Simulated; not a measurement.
A relaxation, step by step

CH$_{6}$BClF$_{2}$Si, closed shell, PBE-D4/def2-mTZVP. Settings:

```yaml
hamiltonian: {xc: pbe, dispersion: d4}
relax: {f_tol: 0.03, max_steps: 60, escape_saddle: false}
```

Start, the saddle point found with PBE0-D4 in triple zeta (not stationary at another level):

```csv
atom,x (Å),y (Å),z (Å)
B1,-1.1649,-0.0940,-0.5299
C2,0.4920,-0.3870,-0.9002
F3,-1.9075,-0.5500,-1.5558
F4,-1.3865,1.2374,-0.2414
Si5,0.5511,0.4796,1.1306
Cl6,-1.4702,-1.1332,1.0649
H7,1.4182,1.5127,0.5139
H8,-0.3434,1.1714,2.0708
H9,1.3814,-0.5418,1.8024
H10,0.7970,0.3411,-1.6505
H11,0.2406,-1.3481,-1.3592
H12,1.3921,-0.6882,-0.3457
```

```json
{"step": "1", "energy less the last (meV)": "1761.5", "largest force component (eV/Å)": "0.625"}
{"step": "4", "energy less the last (meV)": "1726.5", "largest force component (eV/Å)": "0.049"}
{"step": "7", "energy less the last (meV)": "1604.5", "largest force component (eV/Å)": "0.731"}
{"step": "10", "energy less the last (meV)": "948.0", "largest force component (eV/Å)": "0.531"}
{"step": "13", "energy less the last (meV)": "509.8", "largest force component (eV/Å)": "0.819"}
{"step": "16", "energy less the last (meV)": "58.3", "largest force component (eV/Å)": "0.587"}
{"step": "19", "energy less the last (meV)": "11.3", "largest force component (eV/Å)": "0.117"}
{"step": "22", "energy less the last (meV)": "9.5", "largest force component (eV/Å)": "0.017"}
{"step": "25", "energy less the last (meV)": "8.2", "largest force component (eV/Å)": "0.020"}
{"step": "28", "energy less the last (meV)": "7.0", "largest force component (eV/Å)": "0.037"}
{"step": "31", "energy less the last (meV)": "5.6", "largest force component (eV/Å)": "0.041"}
{"step": "34 (rejected trial)", "energy less the last (meV)": "6.3", "largest force component (eV/Å)": "0.225"}
{"step": "37", "energy less the last (meV)": "2.1", "largest force component (eV/Å)": "0.104"}
{"step": "40", "energy less the last (meV)": "0.8", "largest force component (eV/Å)": "0.065"}
{"step": "43", "energy less the last (meV)": "0.0", "largest force component (eV/Å)": "0.027"}
```

Step 7, positions (Å) and forces (eV/Å):

```csv
atom,x,y,z,Fx,Fy,Fz
B1,-1.020,-0.095,-0.603,-0.365,-0.498,-0.523
C2,0.461,-0.543,-1.060,0.192,-0.055,0.121
F3,-1.941,-0.353,-1.581,0.001,0.344,0.290
F4,-1.089,1.267,-0.094,0.084,-0.469,0.134
Si5,0.486,0.618,1.322,-0.731,-0.227,-0.376
Cl6,-1.456,-1.215,1.008,0.468,0.601,0.178
H7,1.196,1.645,0.541,0.329,0.059,-0.006
H8,-0.372,1.188,2.339,-0.251,0.292,0.607
H9,1.372,-0.449,1.825,0.133,-0.146,0.069
H10,0.718,0.125,-1.895,0.266,-0.099,-0.063
H11,0.296,-1.576,-1.420,0.216,0.189,0.006
H12,1.349,-0.612,-0.382,-0.341,0.009,-0.438
```

Last step (43):

B1  (-0.902, -0.835, -0.769)
C2  (0.161, -1.144, -1.863)
F3  (-1.864, 0.074, -0.945)
F4  (0.671, 1.085, 0.329)
Si5  (0.455, 1.488, 1.903)
Cl6  (-0.990, -1.769, 0.756)
H7  (1.087, 2.826, 2.105)
H8  (-1.008, 1.544, 2.181)
H9  (1.124, 0.456, 2.746)
H10  (0.270, -0.313, -2.574)
H11  (-0.146, -2.035, -2.439)
H12  (1.143, -1.378, -1.430)
(Å)

The run took 44 s on 8 CPU threads of an Arm Neoverse V2 (shared host), with 0.7 GiB of host memory at its peak.
